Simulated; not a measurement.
`[SiH3][NH][AlH][Cl]` + `CSCF` → `CSC(F)[SiH3]` + `[NH2][AlH][Cl]`  (formal exchange of groups at the Si–N bond)

Gas-phase electronic energies from the program, PBE0-D4/def2-TZVP geometries. CBS: MP2 limit from def2 TZ/QZ plus the TZ coupled-cluster correction, frozen cores. Functionals use def2-TZVPP. B3LYP here is the variant with VWN-RPA as its local correlation; programs differ in this. Each species was taken in one conformer, which may not be the lowest.

`[SiH3][NH][AlH][Cl]`:

```xyz
9

Si    0.371   -0.739    1.160
N     0.267    0.603    0.071
Al   -0.536    0.797   -1.495
Cl   -1.593   -0.822   -2.296
H     1.785   -1.152    1.382
H    -0.206   -0.406    2.492
H    -0.383   -1.869    0.567
H     0.757    1.429    0.392
H    -0.460    2.159   -2.274
```

`CSCF`:

Cartesian coordinates in Å:
```
C 0.039 1.174 0.714
S -1.023 -0.268 0.543
C -0.079 -1.204 -0.636
F -0.107 -0.663 -1.907
H 1.020 0.895 1.103
H 0.145 1.692 -0.239
H -0.445 1.842 1.426
H -0.520 -2.202 -0.674
H 0.969 -1.266 -0.330
```

`CSC(F)[SiH3]`:

Z-matrix (Å, degrees):
```
C
S 1 1.801
H 1 1.091 2 111.0
H 1 1.090 2 106.9 3 -118.7
H 1 1.089 2 110.5 3 122.8
C 2 1.774 1 101.3 3 -62.2
Si 6 1.906 2 109.0 1 162.9
F 6 1.398 2 112.4 1 -74.9
H 6 1.096 2 109.0 1 42.7
H 7 1.483 6 109.5 2 45.5
H 7 1.484 6 108.4 2 165.7
H 7 1.484 6 108.4 2 -74.9
```

`[NH2][AlH][Cl]`:

```xyz
6

N    -0.181   -0.656   -0.720
Al   -0.011    0.507    0.585
Cl    1.920    1.203    1.018
H    -1.057   -1.056   -1.013
H     0.578   -1.015   -1.276
H    -1.249    1.017    1.406
```

```
             level  ΔE (kJ/mol)  difference from CCSD(T)/CBS
            PBE-D4         57.9                        -10.6
         r2SCAN-D4         65.2                         -3.3
           PBE0-D4         64.4                         -4.1
          B3LYP-D4         67.3                         -1.2
           ωB97X-V         67.3                         -1.2
            r2SCAN         65.4                         -3.1
              PBE0         64.7                         -3.8
     HF/def2-TZVPP         84.5                         16.0
    MP2/def2-TZVPP         72.4                          3.9
SCS-MP2/def2-TZVPP         74.6                          6.1
   CCSD/def2-TZVPP         72.9                          4.4
CCSD(T)/def2-TZVPP         70.7                          2.2
     HF/def2-QZVPP         85.4                         16.9
    MP2/def2-QZVPP         71.4                          2.9
      HF/CBS(def2)         85.5                         17.0
     MP2/CBS(def2)         70.2                          1.7
       CCSD(T)/CBS         68.5                            0
```

Largest T1 diagnostic among the species: 0.012.

From PBE to PBE0 (25 % exact exchange), in def2-TZVPP and without D4, ΔE moves by +6.5 kJ/mol. In def2-TZVPP, CCSD(T) changes the Hartree–Fock value by −13.8 kJ/mol (the triples alone add −2.2 kJ/mol) and MP2 changes it by −12.1 kJ/mol.

CCSD(T)/CBS has its own doubt, a few kJ/mol and more with outer-core shells, so smaller differences from it don't rank the levels.

Wall-clock times of runs on species here (6 to 12 atoms): PBE-D4/def2-TZVPP single point (4 runs), 0.9 to 4.1 s each on 2 to 4 threads; B3LYP-D4/def2-TZVPP single point (4 runs), 3.3 to 8.5 s each on 2 to 4 threads; r2SCAN-D4/def2-TZVPP single point (4 runs), 6 to 9 s each on 2 to 4 threads; MP2/def2-QZVPP single point (4 runs), 4.4 to 30 s each on 2 to 4 threads; PBE0-D4/def2-TZVP relaxation (4 runs), 25 to 74 s each on 2 to 4 threads; PBE0-D4/def2-TZVP vibrational analysis (3 runs), 23 s to 3.2 min each on 2 threads. The processor was Arm Neoverse V1 (where recorded). Some hosts were shared, so the times are rough. The program was a development build.
